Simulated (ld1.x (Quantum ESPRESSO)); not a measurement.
PBE TM dataset for Hg (Z = 80), scalar-relativistic all-electron reference.

```json
{
  "Element": "mercury",
  "Generator": "ld1.x (Quantum ESPRESSO) 7.5",
  "Type": "norm-conserving Troullier–Martins (Kleinman–Bylander form)",
  "Functional": "PBE",
  "Relativity": "scalar-relativistic",
  "Frozen core": "[Xe] 4f14",
  "Valence charge": "12",
  "Reference configuration": "5d10 6s2 6p0",
  "Partial waves": "6s (bound): rc 1.85 bohr; 5d (bound): rc 1.45 bohr; 6p (bound, empty): rc 3.60 bohr",
  "Local potential": "the p channel",
  "Core correction": "Bessel-smoothed model core inside 0.85 bohr"
}
```

All-electron outer shells of the reference configuration (PBE, scalar-relativistic, ld1.x):

```json
{"shell": "4f", "level (eV)": "-95.89", "outermost node (bohr)": "–", "outermost maximum (bohr)": "0.37"}
{"shell": "5p", "level (eV)": "-66.52", "outermost node (bohr)": "0.51", "outermost maximum (bohr)": "0.93"}
{"shell": "5d", "level (eV)": "-9.86", "outermost node (bohr)": "0.55", "outermost maximum (bohr)": "1.17"}
{"shell": "6s", "level (eV)": "-6.82", "outermost node (bohr)": "1.08", "outermost maximum (bohr)": "2.21"}
{"shell": "6p", "level (eV)": "-1.05", "outermost node (bohr)": "1.28", "outermost maximum (bohr)": "3.34"}
```

(1) Estimate the cutoffs (Ry, on a coarse ladder) from which the occupation-weighted sum of valence levels, in a spherical-Bessel basis at the reference potential, stays within 10 and 1 mRy of its value at 400 Ry.

(2) What does a ghost test show?

(3) Which valence shell sets the plane-wave cutoff?

(4) Tests: 5d10 6s1 6p0; 5d10 6s0 6p0; 5d9 6s0 6p0; 5d8 6s0 6p0; 5d9 6s2 6p1; 5d10 6s1 6p1; 5d10 6s0 6p2. Which has the largest error in its energy relative to the reference configuration, and how large is it?

Answers

(1) 50 Ry and 90 Ry.

(2) No extra level below or beside the all-electron valence levels (s, d, p, f tested).

(3) 5d: its level needs 50 Ry to come within 1 mRy, against 40 Ry for 6s.

(4) 5d8 6s0 6p0, with -1062 meV (all-electron minus pseudo) on +114.95 eV.

Timing: the run behind this needed 2.6 s (wall time) on one thread (processor not recorded).
